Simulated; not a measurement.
All-electron atom: Cm- in [Rn] 5f7 6d2 7s2.

Method: scalar-relativistic Kohn-Sham, r2SCAN, spin-unpolarised, spherical densities, finite nucleus; meta-GGA in the generalised Kohn-Sham scheme; Fermi nuclear charge, rms radius 5.8153 fm; hard spherical wall at 2 bohr; computed with a radial shooting solver on a logarithmic mesh with Libxc functionals.

Energy parts (eV):
| part | energy |
|---|---|
| total | -848125.39 |
| kinetic | 1019466.82 |
| electron-nucleus | -2177624.66 |
| Hartree | 324103.01 |
| exchange-correlation | -14070.55 |

Orbitals (lengths in bohr, moments of r in powers of bohr; r(90%) holds 90 % of the orbital's charge):
orbital,occ.,eigenvalue (eV),r(90%),<r>
1s,2,-128715.7,0.0238,0.01280
2s,2,-24408.74,0.0841,0.05370
2p,6,-19948.25,0.0830,0.05065
3s,2,-6176.807,0.204,0.1386
3p,6,-4947.237,0.215,0.1439
3d,10,-3944.475,0.203,0.1312
4s,2,-1539.460,0.427,0.2991
4p,6,-1137.815,0.467,0.3239
4d,10,-754.7946,0.496,0.3358
4f,14,-357.9502,0.508,0.3293
5s,2,-271.9194,0.879,0.6222
5p,6,-148.5217,1.01,0.7079
5d,10,-24.7320,1.22,0.8340
5f,7,89.0615,1.50,1.045
6s,2,34.7884,1.60,1.198
6p,6,77.7230,1.65,1.251
6d,2,137.0270,1.69,1.252
6f,0,219.8369,1.71,1.156
7s,2,234.3601,1.75,1.218
7p,0,294.4309,1.76,1.199
7d,0,368.6641,1.77,1.169

The highest occupied level is 7s at 234.36 eV. The configuration is held as typed, so some empty levels lie below it. The density falls to 0.001 e/bohr^3 at r = 1.98 bohr. The pressure on the wall is 44500 GPa. Summed over all electrons, <r^2> = 45.25 bohr^2, which gives a Langevin (diamagnetic) susceptibility term of -35.8 x 10^-6 cm^3/mol. The electron density at the nucleus is 9.656e+06 e/bohr^3 (large components only).

Time and hardware: the run behind this took 0.18 s of wall time on one thread (processor not recorded).
